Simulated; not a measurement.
`NC(=S)[SiH2][SiH3]` and `NC(=S)CF` differ in one atom or group.

PBE0-D4/def2-TZVP geometries, multiplicity 1. Each molecule was computed in one conformer, which needn't be the lowest.

```csv
property,`NC(=S)[SiH2][SiH3]`
size of the dipole moment (B3LYP/def2-TZVPP) / D,3.66
HOMO energy (PBE/def2-TZVPP) / eV,-5.11
LUMO energy (B3LYP/def2-TZVPP) / eV,-1.65
size of the dipole moment (ωB97M-V/def2-TZVPP) / D,3.71
LUMO energy (ωB97M-V/def2-TZVPP) / eV,0.60
HOMO–LUMO gap (PBE0/def2-TZVPP) / eV,4.76
```

(1) Give the same properties after the change, and the shifts. (An estimate is asked.)

## Answers

(1) The calculation gave: 
```tsv
property	`NC(=S)CF`	shift
size of the dipole moment (B3LYP/def2-TZVPP) / D	2.81	-0.85
HOMO energy (PBE/def2-TZVPP) / eV	-5.21	-0.10
LUMO energy (B3LYP/def2-TZVPP) / eV	-1.25	0.40
size of the dipole moment (ωB97M-V/def2-TZVPP) / D	2.89	-0.82
LUMO energy (ωB97M-V/def2-TZVPP) / eV	1.11	0.51
HOMO–LUMO gap (PBE0/def2-TZVPP) / eV	5.38	0.62
```

With PBE0 the HOMO falls by 0.17 eV and the LUMO rises by 0.45 eV, so the gap widens by about 0.62 eV. PBE moves the HOMO by -0.10 eV and ωB97M-V by -0.22 eV. The zero-point energy changes by -28.3 kJ/mol with -9 modes. Dipoles are sizes alone; their direction can turn.

Positive LUMOs are unbound, so they and the gaps depend on the basis.

B3LYP here is the variant with VWN-RPA as its local correlation; programs differ in this.

Wall times of runs on species here (9 to 12 atoms): PBE0-D4/def2-TZVPP single point (2 runs), 3.8 to 4.8 s each; B97M-V/def2-TZVPP single point (2 runs), 12 to 14 s each; PBE0-D4/def2-TZVP relaxation (2 runs), 32 to 67 s each; PBE0-D4/def2-TZVP vibrational analysis (2 runs), 3 to 3.4 min each. They ran on 2 to 4 threads of Arm Neoverse V1. The hosts were shared, so the times are rough. The program was a development build.
